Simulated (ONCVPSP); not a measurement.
uranium (U): one change to an ONCV potential, before and after

```json
{
  "Element": "U",
  "Generator": "ONCVPSP 4.0.1",
  "Type": "optimised norm-conserving Vanderbilt (ONCV)",
  "Functional": "Wu-Cohen",
  "Relativity": "scalar-relativistic",
  "Frozen core": "[Xe] 4f14 5d10",
  "Valence charge": "14",
  "Reference configuration": "5f3 6s2 6p6 6d1 7s2",
  "Partial waves": "6s+7s: rc 2.75 bohr, ncon 4, nbas 8, qcut 5.5 1/bohr, 2 projectors; 6p: rc 2.30 bohr, ncon 4, nbas 8, qcut 6.4 1/bohr, 3 projectors, debl 2.1 Ha; 6d: rc 2.90 bohr, ncon 4, nbas 8, qcut 3.4 1/bohr, 2 projectors, debl 2.9 Ha; 5f: rc 1.25 bohr, ncon 5, nbas 9, qcut 8 1/bohr, 3 projectors, debl 3 Ha",
  "Local potential": "polynomial inside 0.95 bohr (lpopt 5, dvloc0 6 Ha)",
  "Core correction": "none"
}
```

All-electron outer shells of the reference configuration (Wu-Cohen, scalar-relativistic, ld1.x):

```csv
shell,level (eV),outermost node (bohr),outermost maximum (bohr)
5d,-98.93,0.43,0.80
6s,-47.88,0.78,1.35
6p,-23.23,0.89,1.61
7s,-4.27,1.75,3.46
5f,-3.33,0.44,1.07
6d,-2.35,1.07,2.41
```

Change: core [Rn], valence charge 6; reference 5f3 6d2 7s1; waves now 7s: rc 3.15 bohr, ncon 5, nbas 8, qcut 2.2 1/bohr, 2 projectors, debl 2.7 Ha; p scattering state at 0.18 Ha: rc 4.10 bohr, ncon 4, nbas 8, qcut 1.9 1/bohr, 2 projectors, debl 1 Ha; 6d: rc 3.85 bohr, ncon 4, nbas 9, qcut 3.4 1/bohr, 1 projector; 5f: rc 1.90 bohr, ncon 4, nbas 8, qcut 9.2 1/bohr, 3 projectors, debl 2 Ha; local potential polynomial inside 1.40 bohr (lpopt 5, dvloc0 0 Ha). In the p channel the program set the typed energies aside and used 0.050, 1.050 Ha.

Cutoffs: the cutoffs (Ha) at which the residual kinetic energy of the hardest occupied pseudo-wave falls to 1 and 0.1 mHa per electron; they do not see the model core or the augmentation charge, which bear on the density cutoff. Errors are all-electron minus pseudo energies relative to the spin-unpolarised reference configuration.

**Question.** What does the change do?

**Answer.** The potential gets softer (193 Ha and 219 Ha → 33 Ha and 37 Ha); the bound ghosts move from f, p, s to p, s; the lowest positive-energy flag moves from d at 51.1 eV to p at 30.5 eV; the number of tests with a reliable result goes from 3 to 4. The shells moved into the core no longer need plane waves of their own. Several settings change at once here, so the effects cannot be laid on one of them.

```csv
quantity,base,changed
"cutoff, loose",193 Ha,33 Ha
"cutoff, tight",219 Ha,37 Ha
bound ghosts,"s, p, f","s, p"
GHOST(+) flags under 300 eV,d at 51.1 eV,"p at 30.5 eV, s at 34.0 eV, d at 34.2 eV"
tests with a reliable result,3 of 4,4 of 4
```

 A true bound ghost makes a file unfit for plane-wave use even where its test errors are small: the radial tests pick states by their node count and pass the ghost by.

Of two timed runs behind this, the shorter needed 6.7 s of wall time and the longer 7 s, on one thread (processor not recorded).
